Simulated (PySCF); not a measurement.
PySCF input:

```python
from pyscf import gto, scf, dft

mol = gto.M(
    atom='''
    C     0.00000000    0.00000000    0.00000000
    H     0.53559480    0.93585773    0.03753667
    H    -1.07886998   -0.00405594   -0.01111717
    H     0.54327518   -0.93180178   -0.02641950
    ''',
    basis='def2-tzvpd',
    charge=0,
    spin=1,
    verbose=4,
)

mf = dft.UKS(mol, xc='mn15').density_fit(auxbasis='def2-universal-jkfit')
mf.grids.level = 4
mf.conv_tol = 1e-9
mf.max_cycle = 100
mf.max_memory = 1500
mf.kernel()
if not mf.converged:
    mf = mf.newton()
    mf.kernel(mf.make_rdm1())
for _ in range(2):
    mo, _, stable, _ = mf.stability(return_status=True)
    if stable:
        break
    mf.kernel(mf.make_rdm1(mo, mf.mo_occ))
mf.analyze()
```

### Question
Which total energy does the run end on?

### Answer
-39.79192 Eh (MN15/def2-TZVPD).
